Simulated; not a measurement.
Values are calculated unless marked as measured or tabulated.
All-electron atom: Md2.75+ in [Xe] 4f14 5d10 5f(up 6.5, down 6.5) 6p6 6s(up 0.75, down 0.5) (fractional occupations, a model configuration). Level of theory: scalar-relativistic Kohn-Sham, PBEsol, spin-polarised, spherical densities, finite nucleus; Fermi nuclear charge, rms radius 5.89 fm (estimated from 0.836 A^(1/3) + 0.57 fm) (a radial shooting solver on a logarithmic mesh with Libxc functionals).

Unscreened Slater integrals over Kohn-Sham orbitals (eV). They are taken over the spin-up orbitals.

F0(5f,5f): 23.654
F2(5f,5f): 11.675
F4(5f,5f): 7.6095
F6(5f,5f): 5.5839
F0(5f,6p): 18.187
F2(5f,6p): 7.8126
G2(5f,6p): 4.9270
G4(5f,6p): 3.6540
F0(5f,6s): 21.319
G3(5f,6s): 6.4844
F0(6p,6p): 15.924
F2(6p,6p): 8.7179
F0(6p,6s): 17.535
G1(6p,6s): 10.630
F0(6s,6s): 20.037

Derived for the open shells (J is the average intra-shell exchange parameter used in DFT+U). 5f: F4/F2 = 0.652, F6/F2 = 0.478, J = (286 F2 + 195 F4 + 250 F6)/6435 = 0.9664 eV.

The run behind this took 0.3 s of wall time on one thread (processor not recorded).
